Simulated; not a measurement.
A set of 12 reactions (group exchange), with CCSD(T)/CBS values in kJ/mol:

| reaction | ΔE |
| --- | --- |
| `CCCCCCCCCCO` + `C=CCCC` → `C=CCCCCCCCC` + `CCCCCO` | 11.9 |
| `CO[SiH](C)O` + CH₄ → `CO[SiH](C)C` + H₂O | 112.0 |
| `N[SiH](S)CCl` + `COCF` → `COC(F)CCl` + `N[SiH2]S` | 26.1 |
| `O=C=C([SiH3])[SiH3]` + `BC(F)[SiH3]` → `BC(F)([SiH3])[SiH3]` + `O=C=C[SiH3]` | 29.7 |
| `O[SiH2][SiH2]P` + `CCCOC` → `COC[SiH2]P` + `CC[SiH2]O` | -8.9 |
| `[F][GeH2][AlH2]` + `O=CNC(F)[SiH3]` → `[F][GeH]([AlH2])[SiH3]` + `O=CNCF` | -46.2 |
| `[SiH3]B[CH2][InH2]` + `C=[CH][GaH2]` → `C=[C]([GaH2])[InH2]` + `CB[SiH3]` | 64.7 |
| `[F][GeH2][AlH2]` + `C=CC` → `C=[C](C)[GeH2][F]` + `[AlH3]` | 27.8 |
| `O[SiH2][SiH2]P` + `CO/C=C/Cl` → `O[SiH2]/C=C/Cl` + `CO[SiH2]P` | -166.9 |
| `[SiH3]B[CH2][InH2]` + `C=CC` → `C=C[CH2][InH2]` + `CB[SiH3]` | 62.7 |
| `CC[N](C)[AlH2]` + `CNCF` → `CCNCF` + `CC[NH][AlH2]` | -38.8 |
| `CCCCCCCO` + `CCCCCC` → `CCCCCCCCCCCC` + CH₃OH | 11.7 |

Computed with an electronic-structure code on PBE0-D4/def2-TZVP structures; ΔE is electronic, products minus reactants. CCSD(T)/CBS adds triple-zeta CCSD(T) − MP2 to the extrapolated MP2 energy (def2 sets, frozen cores). This one scheme is used for every species. Double bonds are as drawn, so ΔE can hold a change between cis and trans. Functionals use def2-TZVPP. def2 core potentials past Kr. For Ga, Ge, In outer-core shells are correlated without core-valence functions, which leaves a few kJ/mol of doubt a bond. Scalar relativity is left out up to krypton. Each species was taken in one conformer, which may not be the lowest.

Q: Give the mean, mean absolute and largest difference (level minus CCSD(T)/CBS, kJ/mol) for: r2SCAN-D4, PBE0-D4, ωB97X-V, ωB97M-V, B2PLYP, PBE, HF/def2-TZVPP, MP2/def2-TZVPP, SCS-MP2/def2-TZVPP, CCSD/def2-TZVPP, HF/def2-QZVPP, MP2/def2-QZVPP, SCS-MP2/def2-QZVPP, MP2/CBS(def2). (An estimate is asked.)

A: Computed: 
```
             level  mean  mean absolute  largest
         r2SCAN-D4   1.8            3.7     11.6
           PBE0-D4   2.5            5.6     23.6
           ωB97X-V  -0.6            4.5    -15.4
           ωB97M-V  -0.6            2.7     -6.2
            B2PLYP   0.1            4.6    -14.5
               PBE   4.7            7.5     33.4
     HF/def2-TZVPP  -3.6           12.9    -47.0
    MP2/def2-TZVPP  -1.6            3.9    -10.7
SCS-MP2/def2-TZVPP  -1.8            4.6    -11.4
   CCSD/def2-TZVPP  -1.0            2.6    -12.4
     HF/def2-QZVPP  -3.5           13.2    -46.5
    MP2/def2-QZVPP  -1.4            3.6    -12.2
SCS-MP2/def2-QZVPP  -1.6            4.2    -10.6
     MP2/CBS(def2)  -1.4            3.6    -12.9
```

The largest T1 diagnostic in the set is 0.016, for `O=C=C[SiH3]` (customary mark 0.02).

CCSD(T)/CBS is a level of theory with its own doubt, and the functionals carry their triple-zeta basis error, so these figures describe this set and don't rank the functionals.

Wall times of runs on species here (3 to 38 atoms): PBE0-D4/def2-TZVPP single point (43 runs), 0.2 to 15 s each on 2 to 11 threads, plus one NVIDIA H100 GPU for 7 of the runs; CCSD(T)/def2-QZVPP single point (4 runs), 1.4 to 87 s each on 2 threads; wB97X-V/def2-TZVPP single point (43 runs), 0.5 to 27 s each on 2 to 11 threads, plus one NVIDIA H100 GPU for 7 of the runs; wB97M-V/def2-TZVPP single point (43 runs), 0.55 to 35 s each on 2 to 11 threads, plus one NVIDIA H100 GPU for 7 of the runs; PBE0-D4/def2-TZVP relaxation (43 runs), 0.8 s to 1.8 min each on 2 to 11 threads, plus one NVIDIA H100 GPU for 8 of the runs; PBE0-D4/def2-TZVP vibrational analysis (23 runs), 0.8 s to 6.4 min each on 2 to 4 threads. They ran on various AMD EPYC, Arm Neoverse and Intel Xeon processors (where recorded). Some hosts and some GPUs were shared with other jobs. The program was a development build.
